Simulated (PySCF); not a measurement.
Species: C6H12O3Si.
Cartesian coordinates in Å at the GFN2-xTB level; atoms count from 1:
```xyz
22
C6H12O3Si angstrom
C      3.3643   -0.2556   -0.7890
C      2.4901   -0.2936    0.4532
O      1.1525   -0.5148    0.0548
C      0.2216   -0.5522    1.1126
C     -1.1344   -0.5382    0.4345
O     -2.0951    0.1334    1.2472
C     -3.2323    0.4775    0.4965
C     -2.8461    1.0237   -0.8729
O     -3.6162    1.6102   -1.5902
Si    -0.9981    0.5174   -1.1577
H      3.2926   -1.2003   -1.3201
H      4.3993   -0.0799   -0.5097
H      3.0304    0.5383   -1.4509
H      2.8143   -1.1016    1.1257
H      2.5610    0.6567    1.0047
H      0.3104    0.3421    1.7444
H      0.3863   -1.4374    1.7417
H     -1.4781   -1.5662    0.2483
H     -3.8018    1.2048    1.0783
H     -3.8688   -0.4074    0.3217
H     -0.7836   -0.2510   -2.3742
H     -0.1786    1.7135   -0.9999
```

Definitions: NICS(0) = −σiso at the ring centroid; NICS(1) = −σiso and NICS(1)zz = −σzz at ±1 Å along the ring normal z. Level: GIAO PBE0/pcSseg-1 (PySCF, non-relativistic, gas phase) on the GFN2-xTB geometry, one conformer.

Ring bond lengths (Å), with Mayer bond orders in brackets: C5–O6 1.426 (0.86), O6–C7 1.405 (0.93), C7–C8 1.524 (0.92), C8–Si10 1.937 (0.80), Si10–C5 1.915 (0.85).

Question: What do the NICS probes read (ppm)?

Answer: 
| ring | type | NICS(0) | NICS(1), two faces | NICS(1)zz, two faces | rms pucker (Å) | centre to ring atoms, mean (Å) |
| --- | --- | --- | --- | --- | --- | --- |
| C5–O6–C7–C8–Si10 | 5-membered ring with O and Si; formal bonds all single | 2.8 | -0.8 / -1.3 | -0.3 / -1.8 | 0.18 | 1.36 |

Question: What do they say, and how far can they be read as aromaticity?

Answer: 
- C5–O6–C7–C8–Si10: mean NICS(1)zz -1.0 ppm, near zero. C5, C7, Si10 have four or more neighbours, and the NICS criterion for π rings isn't applied.

Cost: the PBE0/pcSseg-1 NMR shielding run behind this (22 atoms in its input) took 1.7 min (wall time) on one thread of Arm Neoverse N1, with a peak memory of 1.1 GiB. The host was shared with other jobs.
